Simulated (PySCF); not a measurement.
Several orderings of computed values.

All species are isolated and taken at one optimised geometry, non-relativistic unless stated. Electronic properties by PySCF.

The conformers computed, where there is a choice (atom-mapped SMILES and torsion angles):
- `[F:1][C:2]([F:3])([F:4])[SH:5]`: H–S5–C2–F1 -60°
- `[O:1]=[C:2]([OH:3])[c:4]1[cH:5][cH:6][cH:7][cH:8][cH:9]1`: O1–C2–C4–C5 0°, H–O3–C2–O1 0°
- `[H]/[N:5]=[CH:4]\[CH2:3][N:2]([CH3:1])[SiH2:6][SH:7]`: C1–N2–C3–C4 -70°, N2–C3–C4–N5 143°, C1–N2–Si6–S7 172°, H–S7–Si6–N2 -65°
- `[CH3:1][O:2][SiH2:3][Si:4]([SiH3:5])([SiH3:6])[SiH2:7][NH2:8]`: C1–O2–Si3–Si4 178°, O2–Si3–Si4–Si5 -62°, Si3–Si4–Si7–N8 171°, H–N8–Si7–Si4 53°, H–N8–Si7–Si4 -170°
- `[CH2:1]=[CH:2][C:3]([F:4])([F:5])[CH2:6]/[CH:7]=[C:8](/[CH3:9])[CH2:10][F:11]`: C1–C2–C3–F4 135°, C2–C3–C6–C7 59°, C3–C6–C7–C8 -114°, C7–C8–C10–F11 55°
- `[CH3:1][C:2]([CH3:3])([CH3:4])[c:5]1[cH:6][cH:7][cH:8][cH:9][cH:10]1`: C1–C2–C5–C6 -120°
- `[CH2:1]=[CH:2][C:3]([F:4])([F:5])[C:6]([F:7])([F:8])[C:9]([F:10])([F:11])[F:12]`: C1–C2–C3–F4 141°, C2–C3–C6–F7 -60°, C3–C6–C9–F10 177°
- `[CH3:1][Si@H:2]([PH2:3])[C:4]#[C:5][SiH3:6]`: H–P3–Si2–C1 -145°, H–P3–Si2–C1 123°

Problem. Rank by electronic spatial extent ⟨r²⟩ about the centre of nuclear charge, lowest first (B3LYP/def2-SVPD at GFN2-xTB geometries).
A. `FC(F)(F)S`
B. `C#Cc1cpco1`
C. `O=C(O)C1=CC=CC=C1`
D. `[H]/N=C\CN(C)[SiH2]S`

Solution. A (434 bohr²), B (868 bohr²), C (1168 bohr²), D (1456 bohr²).

Problem. Rank by HOMO–LUMO gap, lowest first (PBE0/pcSseg-1 at GFN2-xTB geometries).
A. `N[SiH2][Si]([SiH2]OC)([SiH3])[SiH3]`
B. `C=CC(F)(F)C(F)(F)C(F)(F)F`
C. `C[Si@H](P)C#C[SiH3]`
D. `C=CC(F)(F)C/C=C(/C)CF`
E. `c1cccc(c1)C(C)(C)C`

Solution. A (6.44 eV), C (6.77 eV), E (6.90 eV), D (7.15 eV), B (7.90 eV).

Problem. By how much do the two ends of that ranking differ?

Solution. By 1.46 eV, between `C=CC(F)(F)C(F)(F)C(F)(F)F` and `CO[SiH2][Si]([SiH3])([SiH3])[SiH2]N`.

Problem. Rank by lowest triplet excitation (Tamm–Dancoff), lowest first (TDA B3LYP/def2-SVPD at GFN2-xTB geometries).
A. `C(F)(F)(F)S`
B. `O=C(O)c1ccccc1`
C. `C#CC1=CP=CO1`
D. `[H]/N=C\CN(C)[SiH2]S`

Solution. C (3.07 eV), B (3.85 eV), D (4.22 eV), A (5.17 eV).

Problem. Give the two extremes of that set in kJ/mol.

Solution. `C#Cc1cpco1`: 296 kJ/mol; `FC(F)(F)S`: 499 kJ/mol.

Problem. Rank by HOMO energy, lowest first (PBE0/pcSseg-1 at GFN2-xTB geometries).
A. `C=CC(F)(F)C/C=C(/C)CF`
B. `C=CC(F)(F)C(F)(F)C(F)(F)F`
C. `O(C)[SiH2][Si]([SiH3])([SiH2]N)[SiH3]`
D. `CC(C)(C)c1ccccc1`

Solution. B (-8.95 eV), A (-7.37 eV), C (-7.23 eV), D (-6.99 eV).

Problem. Rank by smallest rotational constant, highest first (GFN2-xTB).
A. `C(/CC(F)(C=C)F)=C(\C)CF`
B. `CC(C)(C)c1ccccc1`
C. `FC(F)(F)S`
D. `C[Si@H](P)C#C[SiH3]`
E. `C#Cc1ocpc1`

Solution. C (3.181 GHz), E (1.254 GHz), B (0.829 GHz), A (0.659 GHz), D (0.588 GHz).

Problem. Give the two extremes of that set in cm⁻¹.

Solution. `C[Si@H](P)C#C[SiH3]`: 0.0196 cm⁻¹; `FC(F)(F)S`: 0.1061 cm⁻¹.

Problem. Rank by dipole moment, lowest first (PBE0/pcSseg-1 at GFN2-xTB geometries).
A. `CC(C)(C)c1ccccc1`
B. `C=CC(F)(F)C/C=C(/C)CF`
C. `CO[SiH2][Si]([SiH3])([SiH3])[SiH2]N`
D. `C=CC(F)(F)C(F)(F)C(F)(F)F`

Solution. A (0.42 D), C (1.48 D), D (2.65 D), B (3.61 D).

Problem. By how much do the two ends of that ranking differ?

Solution. By 3.19 D, between `C=CC(F)(F)C/C=C(/C)CF` and `CC(C)(C)c1ccccc1`.

Wall-clock times: TDDFT B3LYP/def2-SVPD (4 runs, 6 to 17 atoms), 5.6 to 91 s each; PBE0/pcSseg-1 NMR shielding (5 runs, 15 to 24 atoms), 22 s to 1.9 min each. They ran on one thread of Arm Neoverse N1 or Intel Xeon at 2.5 GHz (where recorded). The times give a sense of scale, and aren't a controlled comparison. Some hosts were shared with other jobs.
